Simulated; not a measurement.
Two members of one family (Series Cu(acnac)L), computed with an electronic-structure code in the gas phase. The two geometries come from different levels. Binding counts from free atoms in the multiplicity of their measured ground term, without zero-point energy. Names give formal oxidation states. A dash marks a value that wasn't run or was left out as unsound. The structures are stationary points that may keep the symmetry of their start. Remarks come from the PBE and PBE0 runs and from stability tests at other levels; not every state was tested. HOMO above LUMO (over both spins in singlets and doublets, within one spin in higher multiplets; at PBE or PBE0), or a gap under 0.15 eV within one spin, warns that the state may not be the lowest or that an electron is smeared out.

First: Cu(acnac)(C2H2) (singlet, charge 0, PBE-D4/def2-SVP geometry).

```xyz
20

Cu   -1.2348   -0.6334   -1.2166
O    -1.5237    0.5275    0.3127
C    -0.5640    0.9040    1.0792
C    -0.9644    1.8261    2.2204
C     0.7965    0.5512    0.9533
C     1.3612   -0.2899   -0.0422
C     2.8472   -0.5700    0.0492
N     0.6582   -0.8569   -1.0160
H    -0.5990    1.4446    3.1955
H    -0.5243    2.8359    2.0786
H    -2.0648    1.9187    2.2507
H     1.4880    0.9652    1.7014
H     3.4162    0.3511    0.2843
H     3.2436   -0.9940   -0.8956
H     3.0532   -1.2960    0.8643
H     1.2363   -1.4296   -1.6378
C    -2.9585   -0.9268   -2.0968
C    -2.0599   -1.5634   -2.7259
H    -3.9531   -0.5520   -1.8551
H    -1.6539   -2.2123   -3.5036
```

```
              level  HOMO (eV)  LUMO (eV)  gap (eV)  vertical IE (eV)  vertical triplet (eV)  binding per atom (eV)
    PBE-D4/def2-SVP      -4.55      -1.30      3.25                 –                      –                   4.63
   PBE-D4/def2-TZVP      -4.75      -1.49      3.26              7.31                   2.98                   4.55
r2SCAN-D4/def2-TZVP      -4.90      -1.32      3.58                 –                   2.92                   4.42
   PBE0-D4/def2-SVP      -5.61      -0.36      5.25                 –                      –                   4.49
  PBE0-D4/def2-TZVP      -5.76      -0.53      5.22              7.40                   3.02                   4.41
```

Metal–donor distances: 1 × O 1.94 Å, 1 × N 1.92 Å, 2 × C 1.96 Å. Remarks: restricted SCF unstable in HF, gap within one spin near zero at PBE or PBE0 (triplet).

Second: Cu(acnac)(C2H4) (singlet, charge 0, r2SCAN-D4/def2-SVP geometry).

```xyz
22

Cu    0.305   -1.386    0.500
O    -1.403   -0.622    0.068
C    -1.535    0.572   -0.364
C    -2.953    1.015   -0.656
C    -0.497    1.494   -0.586
C     0.884    1.273   -0.360
C     1.818    2.430   -0.621
N     1.382    0.133    0.089
H    -3.233    1.870   -0.019
H    -3.055    1.344   -1.702
H    -3.644    0.183   -0.467
H    -0.783    2.479   -0.963
H     1.529    2.979   -1.530
H     2.860    2.093   -0.729
H     1.775    3.147    0.217
H     2.395    0.163    0.189
C    -0.009   -3.254    1.105
C     1.354   -2.945    1.138
H    -0.619   -3.217    2.014
H    -0.439   -3.812    0.265
H     2.025   -3.267    0.332
H     1.845   -2.673    2.081
```

Estimate the same table for the second.


```
              level  HOMO (eV)  LUMO (eV)  gap (eV)  vertical IE (eV)  vertical triplet (eV)  binding per atom (eV)
    PBE-D4/def2-SVP      -4.59      -1.19      3.40                 –                      –                   4.52
   PBE-D4/def2-TZVP      -4.79      -1.42      3.37              7.40                   3.07                   4.44
r2SCAN-D4/def2-TZVP      -4.94      -1.25      3.70                 –                   3.01                   4.34
   PBE0-D4/def2-SVP      -5.62      -0.25      5.36                 –                      –                   4.41
  PBE0-D4/def2-TZVP      -5.77      -0.46      5.31              7.43                   3.09                   4.33
```

Metal–donor distances: 1 × O 1.92 Å, 1 × N 1.91 Å, 2 × C 1.98 to 1.99 Å. Remarks: restricted SCF unstable in HF, gap within one spin near zero at PBE or PBE0 (+1 doublet).

Wall time of the runs: PBE-D4/def2-SVP single point (2 runs, 20 to 22 atoms), 3.9 to 4.9 s each; PBE0-D4/def2-SVP single point (2 runs, 20 to 22 atoms), 6.5 to 9 s each; PBE-D4/def2-SVP relaxation (20 atoms), 20 s; PBE-D4/def2-TZVP single point (7 runs, 20 to 22 atoms), 8 to 58 s each; r2SCAN-D4/def2-TZVP single point (4 runs, 20 to 22 atoms), 15 to 45 s each; r2SCAN-D4/def2-SVP relaxation (22 atoms), 44 s; PBE0-D4/def2-TZVP single point (7 runs, 20 to 22 atoms), 24 s to 1.9 min each. They ran on 4 threads of Arm Neoverse V1. Launch command: `dft run in.yaml --threads 4 --pin off --events-out ev --progress --plain --max-ram 6963MiB`. The times give a sense of scale, and aren't a controlled comparison. The hosts were shared, so the times are rough. The program was a development build.
